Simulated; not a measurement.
The gradient vanishes at this geometry of [TaH6]−.

```xyz
7

Ta     0.0000     0.0088    -0.0088
H      0.5703    -0.3468     1.6967
H      0.5186    -0.6057    -1.6560
H      1.6538     0.7449    -0.3007
H     -0.5186     1.6560     0.6058
H     -1.6539     0.3007    -0.7449
H     -0.5703    -1.6967     0.3468
```
Charge -1, spin multiplicity 1.

Question: Is this stationary point a minimum or a saddle point for PBE-D3(BJ)/def2-TZVPD with def2 ECPs, restricted? Give the evidence from the Hessian.

Answer: First-order saddle, 532i cm⁻¹. Modes (cm⁻¹): 532i, 159, 161, 559, 560, 705, 711, 711, 870, 1604, 1612, 1612, 1616, 1616, 1751. The imaginary mode moves all six H atoms about equally. Stepping along it and relaxing lowers the energy by 5.04 kcal/mol: the bonds are kept, in a shape that is six-coordinate with largest angles of 127° and 127° (that point against this one: H–Ta 1.79/1.84 against 1.83 Å; sorted bond angles differing by up to 18°), and the point group is then C3v (minimum). The finite-difference Hessian keeps the D3 coordination weights fixed. Spin–orbit coupling is left out, which matters for heavy atoms.
